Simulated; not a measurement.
Isomers of CH4BNO, relaxed with PBE0-D4/def2-TZVP; electronic energies, one conformer each and not always the lowest. Functionals use def2-TZVPP; CBS adds triple-zeta CCSD(T) − MP2 to the MP2 limit of def2-TZVPP and def2-QZVPP.

Task: Order them by energy at frozen-core CCSD(T)/CBS, lowest first. (Best estimate.)
A. `NB1CO1`
B. `OC1BN1`
C. `BN=CO`
D. `BC(N)=O`
E. `B1NCO1`
F. `OB1CN1`

Result: A (0.0 kJ/mol), E (9.6 kJ/mol), F (35.1 kJ/mol), C (94.6 kJ/mol), D (142.0 kJ/mol), B (194.8 kJ/mol).

Task: How do HF/CBS(def2), PBE0-D4, MP2/CBS(def2), r2SCAN-D4 place them (kJ/mol, against `NB1CO1`)? (An estimate is asked.)

Result: The calculation gave: 
```
   isomer  HF/CBS(def2)  PBE0-D4  MP2/CBS(def2)  r2SCAN-D4
`BC(N)=O`         137.1    132.7          146.5      130.9
 `OC1BN1`         203.2    191.4          197.2      199.3
 `OB1CN1`          36.0     33.2           33.2       38.2
 `B1NCO1`           1.7     11.8           12.5       18.7
  `BN=CO`          78.1     92.5          102.6       88.2
```

Wall times of runs on species here (8 atoms): PBE0-D4/def2-TZVPP single point (6 runs), 0.85 to 3.5 s each; PBE0-D4/def2-TZVP vibrational analysis (6 runs), 34 s to 2 min each. They ran on 2 threads of various AMD EPYC and Arm Neoverse processors. The hosts were shared, and the program was a development build.
